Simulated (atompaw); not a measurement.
# Scattering properties, PAW (atompaw) potential for Ru (Z = 44)

```json
{"Element": "Ru (Z = 44)", "Generator": "atompaw 4.2.0.5", "Type": "PAW", "Functional": "PBE", "Relativity": "scalar-relativistic", "Frozen core": "[Ar] 3d10 4s2", "Valence charge": "14", "Reference configuration": "4p6 4d6 5s0 5p0 (charge +2)", "Partial waves": "5s (bound, empty): rc 2.20 bohr; 5s channel at -0.7 Ry: rc 2.20 bohr; 4p (bound): rc 1.40 bohr; 5p (bound, empty): rc 1.80 bohr; 4d (bound): rc 1.60 bohr; 4d channel at -0.5 Ry: rc 2.20 bohr", "Local potential": "bessel scheme, radius 1.55 bohr", "Core correction": "smooth core density matched at 1.75 bohr", "Augmentation charge": "besselshape compensation charge, radius 2.15 bohr; PAW radius 2.20 bohr; waves and projectors: custom polynom vanderbiltortho"}
```

The phase is arctan(r·u′/u) with u = r·R(r), unwrapped; energies in Ry, scanned from -7 to 5 Ry. A pole is an energy at which the radial function vanishes at the test radius. The pseudo phase is shifted by a multiple of π to meet the all-electron one at the reference energy, and phase errors are pseudo minus all-electron; the curves can meet again beyond the range given. Levels narrower than the energy grid can be missing from the lists of poles.

For each channel, where are the poles, and over which energies does the pseudopotential scatter like the atom?

```tsv
channel	radius (bohr)	reference energy (Ry)	poles, all-electron	poles, pseudo	unbroken range about the reference energy with phases within 0.05 rad	phase error 1 Ry above the reference energy (rad)
s	2.22	-1.40	3.12	3.09	above -6.8	+0.000
p	2.22	-0.99	-4.69, 4.72	-4.69, 4.72	the whole range	+0.000
d	2.22	-1.77	-1.09	-1.09	the whole range	-0.000
```

Note: ghost state, extra bound levels that the all-electron valence spectrum of the same l lacks: s at -102.2 eV. A true bound ghost makes a file unfit for plane-wave use.

Phases in the p channel:

```
E (Ry)  all-electron  pseudo
 -7.00         1.347   1.347
 -6.76         1.337   1.337
 -6.52         1.326   1.326
 -6.28         1.311   1.311
 -6.04         1.291   1.291
 -5.80         1.260   1.260
 -5.56         1.206   1.206
 -5.32         1.074   1.074
 -5.08         0.253   0.254
 -4.84        -1.406  -1.406
 -4.60        -1.621  -1.621
 -4.36        -1.693  -1.693
 -4.12        -1.733  -1.733
 -3.88        -1.761  -1.761
 -3.64        -1.784  -1.784
 -3.40        -1.805  -1.805
 -3.16        -1.825  -1.825
 -2.92        -1.845  -1.845
 -2.68        -1.867  -1.867
 -2.44        -1.891  -1.891
 -2.20        -1.919  -1.919
 -1.96        -1.951  -1.951
 -1.72        -1.988  -1.988
 -1.48        -2.035  -2.035
 -1.24        -2.093  -2.093
 -1.00        -2.169  -2.169
 -0.76        -2.270  -2.270
 -0.52        -2.411  -2.411
 -0.28        -2.610  -2.610
 -0.04        -2.886  -2.886
  0.20        -3.229  -3.228
  0.44        -3.574  -3.574
  0.68        -3.855  -3.855
  0.92        -4.059  -4.059
  1.16        -4.204  -4.203
  1.40        -4.307  -4.307
  1.64        -4.384  -4.384
  1.88        -4.443  -4.443
  2.12        -4.490  -4.490
  2.36        -4.528  -4.527
  2.60        -4.559  -4.559
  2.84        -4.586  -4.585
  3.08        -4.609  -4.608
  3.32        -4.628  -4.628
  3.56        -4.646  -4.646
  3.80        -4.662  -4.662
  4.04        -4.677  -4.676
  4.28        -4.690  -4.690
  4.52        -4.703  -4.702
  4.76        -4.714  -4.714
  5.00        -4.726  -4.725
```

Timing: the atompaw run behind this needed 1.4 s on one thread (processor not recorded).
